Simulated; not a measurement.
Results of a calculation; reference values are marked as such.
Ca4+, configuration [Ne] 3s2 3p4.

Level of theory: scalar-relativistic Kohn-Sham, PBEsol, spin-unpolarised, spherical densities, point nucleus (a radial shooting solver on a logarithmic mesh with Libxc functionals).

Energy parts (hartree):
part                       energy
total                  -674.41455
kinetic                 679.02863
electron-nucleus      -1570.65246
Hartree                 250.71364
exchange-correlation    -33.50437

Orbitals (lengths in bohr, moments of r in powers of bohr):
orbital,occ.,eigenvalue (hartree),<r^4>
1s,2,-147.1428,0.0001630
2s,2,-17.32326,0.04361
2p,6,-14.41977,0.03640
3s,2,-3.57846,2.947
3p,4,-2.84127,3.975

The highest occupied level is 3p at -77.315 eV. For comparison, the ionisation energy in NIST's Atomic Spectra Database is 84.3 eV (semi-empirical). In exact Kohn-Sham theory the highest level is minus the ionisation energy, but local and semilocal functionals leave it too shallow, through self-interaction and a potential that decays too fast; potentials with the right tail come closer.

Beside tabulated values, note that spin-unpolarised runs miss the spin-polarisation part of the exchange energy of open shells.

The run behind this needed 0.05 s of wall time on one thread (processor not recorded).
